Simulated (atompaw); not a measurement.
**PBE PAW (atompaw) dataset for Ca (Z = 20), scalar-relativistic all-electron reference.**

| Property | Result |
| --- | --- |
| Element | Ca |
| Generator | atompaw 4.2.0.5 |
| Type | PAW |
| Functional | PBE |
| Relativity | scalar-relativistic |
| Frozen core | [Ar] |
| Valence charge | 2 |
| Reference configuration | 3d0 4s2 4p0 |
| Partial waves | 4s (bound); 4s channel at 0.35 Ry; 4p (bound, empty); 4p channel at 0.35 Ry; 3d (bound, empty); 3d channel at 2.3 Ry |
| Local potential | bessel scheme, radius 2.35 bohr |
| Core correction | smooth core density matched at 2.25 bohr |
| Augmentation charge | sinc compensation charge, radius 2.85 bohr; PAW radius 3.00 bohr; waves and projectors: bloechl |

All-electron outer shells of the reference configuration (PBE, scalar-relativistic, ld1.x):

```
shell  level (eV)  outermost node (bohr)  outermost maximum (bohr)
   3s      -47.09                   0.45                      0.99
   3p      -28.01                   0.42                      1.04
   4s       -3.77                   1.43                      3.42
   3d       -1.95                      –                      1.27
   4p       -1.40                   1.63                      4.39
```

**Question.** Does this generation succeed?

**Answer.** No. atompaw 4.2.0.5 stopped with "atompaw: The overlap operator has at least one negative eigenvalue!": the overlap operator built from these waves and projectors is not positive definite.

Cost: the atompaw run behind this lasted 6.8 s of wall time on one thread (processor not recorded).
